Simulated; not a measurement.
By single points with PBE-D3(BJ)/def2-SVP this is an excited spin state. This state lies 0.87 eV above the relaxed state of multiplicity 2.

All values below come from PBE-D3(BJ)/def2-SVP. No frequencies were computed at this level.

Input:
```yaml
crystal:
  periodic: [false, false, false]
  atoms:
    - { symbol: Co, position_ang: [-0.013277, -0.05532, 0.010672] }
    - { symbol: N, position_ang: [1.926872, 0.066238, 0.094907] }
    - { symbol: C, position_ang: [2.808855, -0.930759, 0.02557] }
    - { symbol: C, position_ang: [4.159791, -0.733151, -0.13226] }
    - { symbol: C, position_ang: [4.640398, 0.582673, -0.25445] }
    - { symbol: C, position_ang: [3.747897, 1.618934, -0.204094] }
    - { symbol: C, position_ang: [2.376953, 1.359769, -0.016258] }
    - { symbol: C, position_ang: [1.355026, 2.345864, 0.048413] }
    - { symbol: C, position_ang: [1.563796, 3.718663, 0.277357] }
    - { symbol: C, position_ang: [0.50179, 4.581031, 0.301434] }
    - { symbol: C, position_ang: [-0.793614, 4.066001, 0.106971] }
    - { symbol: C, position_ang: [-0.945883, 2.714959, -0.082699] }
    - { symbol: N, position_ang: [0.077462, 1.85747, -0.117165] }
    - { symbol: H, position_ang: [2.405694, -1.929508, 0.125889] }
    - { symbol: H, position_ang: [4.8341, -1.573084, -0.151683] }
    - { symbol: H, position_ang: [5.695075, 0.764982, -0.392219] }
    - { symbol: H, position_ang: [4.077971, 2.638667, -0.322631] }
    - { symbol: H, position_ang: [2.567877, 4.074269, 0.445968] }
    - { symbol: H, position_ang: [0.646919, 5.637052, 0.468928] }
    - { symbol: H, position_ang: [-1.652012, 4.716831, 0.096356] }
    - { symbol: H, position_ang: [-1.926875, 2.286816, -0.239274] }
    - { symbol: O, position_ang: [-1.969442, -0.09011, 0.152534] }
    - { symbol: C, position_ang: [-2.453987, -0.184388, 1.333289] }
    - { symbol: C, position_ang: [-3.832827, -0.310442, 1.59935] }
    - { symbol: C, position_ang: [-4.279536, -0.393116, 2.893344] }
    - { symbol: C, position_ang: [-3.380849, -0.353485, 3.973823] }
    - { symbol: C, position_ang: [-2.031679, -0.230541, 3.770274] }
    - { symbol: C, position_ang: [-1.511797, -0.139085, 2.457821] }
    - { symbol: O, position_ang: [-0.278439, -0.008987, 2.1859] }
    - { symbol: H, position_ang: [-4.51479, -0.342511, 0.763089] }
    - { symbol: H, position_ang: [-5.336628, -0.491862, 3.090623] }
    - { symbol: H, position_ang: [-3.76705, -0.423112, 4.98014] }
    - { symbol: H, position_ang: [-1.336095, -0.201775, 4.595014] }
    - { symbol: O, position_ang: [-0.060865, -1.940472, -0.176954] }
    - { symbol: C, position_ang: [-0.174747, -2.449944, -1.346767] }
    - { symbol: C, position_ang: [-0.320195, -3.824866, -1.602832] }
    - { symbol: C, position_ang: [-0.432857, -4.274689, -2.895379] }
    - { symbol: C, position_ang: [-0.400506, -3.380456, -3.977797] }
    - { symbol: C, position_ang: [-0.253235, -2.032169, -3.780832] }
    - { symbol: C, position_ang: [-0.128714, -1.509487, -2.473058] }
    - { symbol: O, position_ang: [0.035886, -0.285407, -2.19124] }
    - { symbol: H, position_ang: [-0.347505, -4.504264, -0.76428] }
    - { symbol: H, position_ang: [-0.551921, -5.330708, -3.08621] }
    - { symbol: H, position_ang: [-0.495396, -3.767798, -4.98152] }
    - { symbol: H, position_ang: [-0.23124, -1.339126, -4.607865] }
basis:
  gaussian: { orbitals: def2-svp }
hamiltonian:
  xc: pbe
  dispersion: d3bj
relax:
  max_steps: 150
  f_tol: 0.02
scf:
  lower_state_search: light
magnetization:
  spin_polarized: true
  initial_magnetization: 5
```

Output:

```
[...]
5706 factors; their error is unknown
mean field evaluation 128: about -71795.9120 eV, gradient 7.1e-3 eV
mean field -71795.91197998 eV, -2638.4511002474 hartree, gradient 1.4e-5 eV, S^2 8.787710; 0 other end points of the search recorded, 0 dependent functions left out
reference -71795.91206349 eV, -2638.4511033160 hartree; 113, 108 occupied and 390, 395 virtual orbitals, 5706 factors
relax step   3: F+E_penalty+E_count = -71797.71371860 eV  Δ(F+E_penalty+E_count) = -2.575e-1 eV  max|allowed force component| = 4.622e-1 eV/Å  Δτ_max = 0.1445 Å  (72 SCF iters, accepted)
these checks for a lower state are left out or cut short: starts, cluster_reference, orbital_swaps, neighbouring_geometries, increment
5706 factors; their error is unknown
mean field -71795.89643776 eV, -2638.4505290811 hartree, gradient 1.3e-5 eV, S^2 8.784056; 0 other end points of the search recorded, 0 dependent functions left out
reference -71795.89652073 eV, -2638.4505321304 hartree; 113, 108 occupied and 390, 395 virtual orbitals, 5706 factors
relax step   4: F+E_penalty+E_count = -71797.70529719 eV  Δ(F+E_penalty+E_count) = +8.421e-3 eV  max|allowed force component| = 4.213e-1 eV/Å  Δτ_max = 0.1722 Å  (70 SCF iters, rejected (line search))
these checks for a lower state are left out or cut short: starts, cluster_reference, orbital_swaps, neighbouring_geometries, increment
5706 factors; their error is unknown
mean field evaluation 160: about -71795.9457 eV, gradient 2.2e-5 eV
mean field -71795.94565768 eV, -2638.4523378798 hartree, gradient 4.6e-6 eV, S^2 8.784938; 0 other end points of the search recorded, 0 dependent functions left out
reference -71795.94574085 eV, -2638.4523409364 hartree; 113, 108 occupied and 390, 395 virtual orbitals, 5706 factors
relax step   5: F+E_penalty+E_count = -71797.74785583 eV  Δ(F+E_penalty+E_count) = -3.414e-2 eV  max|allowed force component| = 1.523e-1 eV/Å  Δτ_max = 0.0839 Å  (71 SCF iters, accepted)
these checks for a lower state are left out or cut short: starts, cluster_reference, orbital_swaps, neighbouring_geometries, increment
5706 factors; their error is unknown
mean field -71795.94971759 eV, -2638.4524870790 hartree, gradient 8.8e-6 eV, S^2 8.784761; 0 other end points of the search recorded, 0 dependent functions left out
reference -71795.94980070 eV, -2638.4524901331 hartree; 113, 108 occupied and 390, 395 virtual orbitals, 5706 factors
relax step   6: F+E_penalty+E_count = -71797.75210965 eV  Δ(F+E_penalty+E_count) = -4.254e-3 eV  max|allowed force component| = 1.293e-1 eV/Å  Δτ_max = 0.0495 Å  (64 SCF iters, accepted)
these checks for a lower state are left out or cut short: starts, cluster_reference, orbital_swaps, neighbouring_geometries, increment
5706 factors; their error is unknown
mean field evaluation 192: about -71795.9535 eV, gradient 1.0e-5 eV
mean field -71795.95351470 eV, -2638.4526266202 hartree, gradient 1.0e-5 eV, S^2 8.785096; 0 other end points of the search recorded, 0 dependent functions left out
reference -71795.95359780 eV, -2638.4526296740 hartree; 113, 108 occupied and 390, 395 virtual orbitals, 5706 factors
relax step   7: F+E_penalty+E_count = -71797.75619434 eV  Δ(F+E_penalty+E_count) = -4.085e-3 eV  max|allowed force component| = 3.874e-2 eV/Å  Δτ_max = 0.0431 Å  (65 SCF iters, accepted)
these checks for a lower state are left out or cut short: starts, cluster_reference, orbital_swaps, neighbouring_geometries, increment
5706 factors; their error is unknown
mean field -71795.95862276 eV, -2638.4528143380 hartree, gradient 1.1e-5 eV, S^2 8.785261; 0 other end points of the search recorded, 0 dependent functions left out
reference -71795.95870585 eV, -2638.4528173912 hartree; 113, 108 occupied and 390, 395 virtual orbitals, 5706 factors
relax step   8: F+E_penalty+E_count = -71797.76182876 eV  Δ(F+E_penalty+E_count) = -5.634e-3 eV  max|allowed force component| = 8.638e-2 eV/Å  Δτ_max = 0.1487 Å  (65 SCF iters, accepted)
these checks for a lower state are left out or cut short: starts, cluster_reference, orbital_swaps, neighbouring_geometries, increment
5706 factors; their error is unknown
mean field -71795.96127745 eV, -2638.4529118959 hartree, gradient 1.4e-5 eV, S^2 8.784957; 0 other end points of the search recorded, 0 dependent functions left out
reference -71795.96136052 eV, -2638.4529149486 hartree; 113, 108 occupied and 390, 395 virtual orbitals, 5706 factors
relax step   9: F+E_penalty+E_count = -71797.76458648 eV  Δ(F+E_penalty+E_count) = -2.758e-3 eV  max|allowed force component| = 1.044e-1 eV/Å  Δτ_max = 0.0937 Å  (64 SCF iters, accepted)
these checks for a lower state are left out or cut short: starts, cluster_reference, orbital_swaps, neighbouring_geometries, increment
5706 factors; their error is unknown
mean field evaluation 224: about -71795.9645 eV, gradient 3.8e-3 eV
mean field -71795.96449394 eV, -2638.4530300997 hartree, gradient 1.2e-5 eV, S^2 8.783753; 0 other end points of the search recorded, 0 dependent functions left out
reference -71795.96457700 eV, -2638.4530331520 hartree; 113, 108 occupied and 390, 395 virtual orbitals, 5706 factors
relax step  10: F+E_penalty+E_count = -71797.76857982 eV  Δ(F+E_penalty+E_count) = -3.993e-3 eV  max|allowed force component| = 1.317e-1 eV/Å  Δτ_max = 0.1656 Å  (64 SCF iters, accepted)
these checks for a lower state are left out or cut short: starts, cluster_reference, orbital_swaps, neighbouring_geometries, increment
5706 factors; their error is unknown
mean field -71795.96599278 eV, -2638.4530851811 hartree, gradient 1.3e-5 eV, S^2 8.783079; 0 other end points of the search recorded, 0 dependent functions left out
reference -71795.96607583 eV, -2638.4530882329 hartree; 113, 108 occupied and 390, 395 virtual orbitals, 5706 factors
relax step  11: F+E_penalty+E_count = -71797.77056185 eV  Δ(F+E_penalty+E_count) = -1.982e-3 eV  max|allowed force component| = 1.209e-1 eV/Å  Δτ_max = 0.0753 Å  (60 SCF iters, accepted)
these checks for a lower state are left out or cut short: starts, cluster_reference, orbital_swaps, neighbouring_geometries, increment
5706 factors; their error is unknown
mean field -71795.96680396 eV, -2638.4531149912 hartree, gradient 7.9e-6 eV, S^2 8.781911; 0 other end points of the search recorded, 0 dependent functions left out
reference -71795.96688696 eV, -2638.4531180415 hartree; 113, 108 occupied and 390, 395 virtual orbitals, 5706 factors
relax step  12: F+E_penalty+E_count = -71797.77259059 eV  Δ(F+E_penalty+E_count) = -2.029e-3 eV  max|allowed force component| = 8.418e-2 eV/Å  Δτ_max = 0.1035 Å  (65 SCF iters, accepted)
these checks for a lower state are left out or cut short: starts, cluster_reference, orbital_swaps, neighbouring_geometries, increment
5706 factors; their error is unknown
mean field evaluation 256: about -71796.3067 eV, gradient 1.9e0 eV
mean field -71795.96708987 eV, -2638.4531254984 hartree, gradient 6.8e-6 eV, S^2 8.781802; 0 other end points of the search recorded, 0 dependent functions left out
reference -71795.96717285 eV, -2638.4531285479 hartree; 113, 108 occupied and 390, 395 virtual orbitals, 5706 factors
relax step  13: F+E_penalty+E_count = -71797.77310486 eV  Δ(F+E_penalty+E_count) = -5.143e-4 eV  max|allowed force component| = 6.334e-2 eV/Å  Δτ_max = 0.0460 Å  (65 SCF iters, accepted)
these checks for a lower state are left out or cut short: starts, cluster_reference, orbital_swaps, neighbouring_geometries, increment
5706 factors; their error is unknown
mean field -71795.96692366 eV, -2638.4531193904 hartree, gradient 1.4e-5 eV, S^2 8.781615; 0 other end points of the search recorded, 0 dependent functions left out
reference -71795.96700662 eV, -2638.4531224389 hartree; 113, 108 occupied and 390, 395 virtual orbitals, 5706 factors
relax step  14: F+E_penalty+E_count = -71797.77346382 eV  Δ(F+E_penalty+E_count) = -3.590e-4 eV  max|allowed force component| = 2.685e-2 eV/Å  Δτ_max = 0.0242 Å  (62 SCF iters, accepted)
these checks for a lower state are left out or cut short: starts, cluster_reference, orbital_swaps, neighbouring_geometries, increment
5706 factors; their error is unknown
mean field evaluation 288: about -71795.9669 eV, gradient 1.9e-5 eV
mean field -71795.96692835 eV, -2638.4531195626 hartree, gradient 1.6e-5 eV, S^2 8.781724; 0 other end points of the search recorded, 0 dependent functions left out
reference -71795.96701130 eV, -2638.4531226110 hartree; 113, 108 occupied and 390, 395 virtual orbitals, 5706 factors
relax step  15: F+E_penalty+E_count = -71797.77357206 eV  Δ(F+E_penalty+E_count) = -1.082e-4 eV  max|allowed force component| = 8.454e-3 eV/Å  Δτ_max = 0.0083 Å  (53 SCF iters, accepted)
5706 factors; their error is unknown
mean field evaluation 320: about -71792.0444 eV, gradient 1.3e1 eV
mean field evaluation 352: about -71793.4089 eV, gradient 5.7e0 eV
mean field evaluation 384: about -71795.9242 eV, gradient 1.0e0 eV
mean field -71795.96692835 eV, -2638.4531195626 hartree, gradient 1.6e-5 eV, S^2 8.781724; 9 other end points of the search recorded, 0 dependent functions left out
reference -71795.96701130 eV, -2638.4531226110 hartree; 113, 108 occupied and 390, 395 virtual orbitals, 5706 factors
Total energy: -71797.77365501 eV, -2638.5195155428 hartree
Atom 0 at    -0.279390    -0.279834    -0.001280 Å, force     0.004237     0.004274     0.001656 eV/Å
Atom 1 at     1.821447    -0.034677     0.023198 Å, force     0.001859    -0.001760    -0.000238 eV/Å
Atom 2 at     2.684381    -1.062872     0.045925 Å, force     0.000403     0.000230     0.002288 eV/Å
Atom 3 at     4.071830    -0.869875     0.045295 Å, force    -0.000226     0.000963    -0.000478 eV/Å
Atom 4 at     4.565152     0.443209     0.016880 Å, force     0.000546     0.001179    -0.000413 eV/Å
Atom 5 at     3.660940     1.511944    -0.001731 Å, force     0.000676    -0.003047     0.001007 eV/Å
Atom 6 at     2.279627     1.241103     0.005994 Å, force    -0.002658     0.004021    -0.000383 eV/Å
Atom 7 at     1.228506     2.286881    -0.002937 Å, force     0.003266    -0.002941    -0.000109 eV/Å
Atom 8 at     1.492188     3.669555     0.007918 Å, force    -0.002853     0.000149    -0.001008 eV/Å
Atom 9 at     0.418846     4.568259    -0.011999 Å, force     0.001343     0.001733    -0.000170 eV/Å
Atom 10 at    -0.891593     4.068235    -0.044787 Å, force     0.000270    -0.001106     0.000298 eV/Å
Atom 11 at    -1.077449     2.679797    -0.048051 Å, force     0.000096     0.001053     0.000101 eV/Å
Atom 12 at    -0.044872     1.822161    -0.023998 Å, force    -0.000804     0.001557     0.000214 eV/Å
Atom 13 at     2.225760    -2.064250     0.070469 Å, force    -0.000539     0.000512    -0.000868 eV/Å
Atom 14 at     4.747757    -1.736443     0.064990 Å, force    -0.000592     0.000027     0.000324 eV/Å
Atom 15 at     5.648241     0.635801     0.010013 Å, force    -0.000323     0.000117     0.000679 eV/Å
Atom 16 at     4.028262     2.546794    -0.022904 Å, force     0.000195     0.000861     0.001150 eV/Å
Atom 17 at     2.525064     4.042186     0.032445 Å, force     0.000863     0.000184    -0.001295 eV/Å
Atom 18 at     0.605821     5.652345    -0.002893 Å, force    -0.000028    -0.001281    -0.000392 eV/Å
Atom 19 at    -1.761554     4.739744    -0.065734 Å, force    -0.000173    -0.000548    -0.000275 eV/Å
Atom 20 at    -2.076321     2.215863    -0.075293 Å, force     0.000417     0.000095     0.000077 eV/Å
Atom 21 at    -2.285758    -0.179303     0.233412 Å, force     0.001673    -0.004485     0.000663 eV/Å
Atom 22 at    -2.639108    -0.131026     1.481561 Å, force    -0.000559     0.003488    -0.004242 eV/Å
Atom 23 at    -3.987096    -0.010626     1.923428 Å, force     0.000656     0.001878    -0.001018 eV/Å
Atom 24 at    -4.269836     0.010826     3.287877 Å, force    -0.001652    -0.003196     0.000821 eV/Å
Atom 25 at    -3.228181    -0.077490     4.253697 Å, force     0.001588    -0.000664     0.001184 eV/Å
Atom 26 at    -1.894908    -0.184551     3.864130 Å, force    -0.002068     0.000754     0.001692 eV/Å
Atom 27 at    -1.558935    -0.200892     2.479611 Å, force     0.007783    -0.002594     0.000743 eV/Å
Atom 28 at    -0.347779    -0.260791     2.026325 Å, force    -0.005716    -0.001444     0.001836 eV/Å
Atom 29 at    -4.781091     0.047692     1.163894 Å, force    -0.000700    -0.000500     0.000639 eV/Å
Atom 30 at    -5.313886     0.091428     3.627727 Å, force    -0.000048     0.001467    -0.000663 eV/Å
Atom 31 at    -3.484192    -0.061919     5.324384 Å, force    -0.000208    -0.000249    -0.000816 eV/Å
Atom 32 at    -1.078496    -0.253578     4.598471 Å, force     0.000138    -0.000332    -0.000347 eV/Å
Atom 33 at    -0.169029    -2.285519    -0.235419 Å, force    -0.005199    -0.000871    -0.003733 eV/Å
Atom 34 at    -0.117416    -2.638909    -1.483507 Å, force     0.004980     0.001805     0.008454 eV/Å
Atom 35 at     0.010564    -3.986271    -1.924956 Å, force     0.002342    -0.000469     0.000385 eV/Å
Atom 36 at     0.035797    -4.269044    -3.289365 Å, force    -0.004424    -0.001702    -0.000044 eV/Å
Atom 37 at    -0.056314    -3.227951    -4.255374 Å, force    -0.000270     0.002868    -0.001724 eV/Å
Atom 38 at    -0.170920    -1.895186    -3.866103 Å, force     0.001070    -0.002297    -0.002400 eV/Å
Atom 39 at    -0.191218    -1.559187    -2.481663 Å, force    -0.003822     0.006455    -0.002013 eV/Å
Atom 40 at    -0.258119    -0.348345    -2.028485 Å, force    -0.001774    -0.004676    -0.002910 eV/Å
Atom 41 at     0.071843    -4.779848    -1.165213 Å, force    -0.000703    -0.000666    -0.000834 eV/Å
Atom 42 at     0.122225    -5.312700    -3.628924 Å, force     0.001910    -0.000566     0.000254 eV/Å
Atom 43 at    -0.037474    -3.483810    -5.326042 Å, force    -0.000599    -0.000746     0.000869 eV/Å
Atom 44 at    -0.242914    -1.079330    -4.600784 Å, force    -0.000372     0.000473     0.001039 eV/Å
Dipole moment:     1.217180     1.223566     0.001231 e Å
```

Cost: roughly 70 core-minutes.
